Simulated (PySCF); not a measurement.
## An isoelectronic set: 116 electrons

HF in PySCF with def2-SVP on every atom (core potentials on Tl, Pb, Bi, At), for the lowest determinant that a PBE0 search found; no spin–orbit coupling. All have 116 electrons, 10 of them in the valence shells, and the same state, a singlet (closed shell). For ions De leads to the atom and ion picked by measured ionisation energies and electron affinities.

```csv
species,difference of nuclear charges,Re (Å),ωe (cm⁻¹),k (mdyn/Å),De (eV),dissociates to,Mayer bond order
TlBr,46,2.706,186,1.16,2.88,Tl + Br,0.78
PbSe,48,2.400,314,3.35,1.82,Pb + Se,2.18
GaAt,54,2.718,187,1.07,2.43,Ga + At,0.96
PbBr⁺,47,2.524,263,2.33,n/a,Pb⁺ + Br,1.25
BiSe⁺,49,2.321,368,4.61,n/a,Bi⁺ + Se,2.62
GeAt⁺,53,2.497,274,2.41,n/a,Ge⁺ + At,1.68
```

(1) Which member of the whole set has the stiffest bond, and how does it compare with the softest?

Spin–orbit coupling is left out, which matters for elements this heavy, above all for dissociation energies. Where the molecule has an RHF reference, its open-shell atoms are computed with UHF. Hartree–Fock leaves out correlation, which carries a large part of most bond energies and some tenths to 1 eV of ionisation energies.

Answers

(1) BiSe⁺ with k = 4.61 mdyn/Å, 4.3 times that of GaAt.
